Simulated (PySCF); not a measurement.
Gas-phase reaction: 2 AlH + 2 C3H6 (cyclic) + 3 F2 = 2 Al(CH3)2F + CH2FCF3, at 800 K and a standard pressure of 1 bar. Level: ωB97M-V/def2-TZVP†.

Computed with PySCF and rigid-rotor harmonic-oscillator thermochemistry at 1 bar. † marks an energy on the PBE0/def2-TZVP geometry and frequencies. All species are closed-shell singlets. Methyl groups turn as free rotors in Al(CH3)2F. Al(CH3)2F: computed as isolated molecules; such fragments, hydroxides, amides, oligomers or adducts are transient or little studied in the gas. The harmonic model lacks anharmonicity and excited electronic states, which grow with temperature; levels with a mode under 35 cm⁻¹ are left out. Internal rotation in CH2FCF3 is treated as a harmonic vibration of one conformer, which makes the entropy rough.

```tsv
species	E (Ha)	H(800 K) − E (kJ/mol)	S°(800 K) (J/mol/K)
AlH	-242.96101	34.2	218.3
C3H6 (cyclic)	-117.86562	273.9	326.1
F2	-199.55093	32.0	234.3
Al(CH3)2F	-422.18050	276.0	455.6
CH2FCF3	-476.87951	195.6	427.2
```
E: electronic energy; H − E holds the zero-point and thermal terms. 1 Ha = 2625.5 kJ/mol.

**Question.** Work out ΔH°, ΔS°, ΔG° and log10 K from these numbers.

**Answer.** 1. ΔE = 2×(-422.18050) + 1×(-476.87951) − 2×(-242.96101) − 2×(-117.86562) − 3×(-199.55093) = -0.93446 Ha = -2453.4 kJ.
2. Δ(H − E) = 2×(276.0) + 1×(195.6) − 2×(34.2) − 2×(273.9) − 3×(32.0) = 35.4 kJ, so ΔH° = -2418.0 kJ.
3. ΔS° = 2×(455.6) + 1×(427.2) − 2×(218.3) − 2×(326.1) − 3×(234.3) = -453.3 J/K; the number of gas molecules changes by -4.
4. ΔG° = ΔH° − TΔS° = -2418.0 − 800×(-453.3)/1000 = -2055.4 kJ.
5. log10 K = −ΔG°/(RT ln 10) = 134.16, with RT ln 10 = 15.32 kJ/mol; at standard pressures the products are favoured.
6. A shift of 10 kJ in ΔE would move log10 K by 0.65 here.
For scale, ΔH°(298 K) is -2428 kJ at this level, -2436 kJ at ωB97X-V/def2-TZVP†, and runs from -2528 to -2283 kJ over the 19 levels computed.
